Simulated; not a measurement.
Values are calculated unless marked as measured or tabulated.
Md45+, 56 electrons, occupied as [Kr] 4d10 4f10. Level of theory: Dirac Kohn-Sham, LB94 model potential, spin-unpolarised, spherical densities, finite nucleus; open shells fill j = l - 1/2 first; Fermi nuclear charge, rms radius 5.89 fm (estimated from 0.836 A^(1/3) + 0.57 fm) (a radial shooting solver on a logarithmic mesh with Libxc functionals).

X-ray form factor f0, the Fourier transform of the density (f0(0) = 56):

| sin(theta)/lambda (1/angstrom) | f0 (electrons) |
|---|---|
| 0.05 | 55.946 |
| 0.1 | 55.783 |
| 0.15 | 55.513 |
| 0.2 | 55.138 |
| 0.25 | 54.662 |
| 0.3 | 54.087 |
| 0.4 | 52.665 |
| 0.5 | 50.918 |
| 0.6 | 48.897 |
| 0.8 | 44.280 |
| 1 | 39.299 |
| 1.25 | 33.223 |
| 1.5 | 27.876 |
| 2 | 20.283 |

The calculation behind this took 0.12 s (wall time) on one thread (processor not recorded).
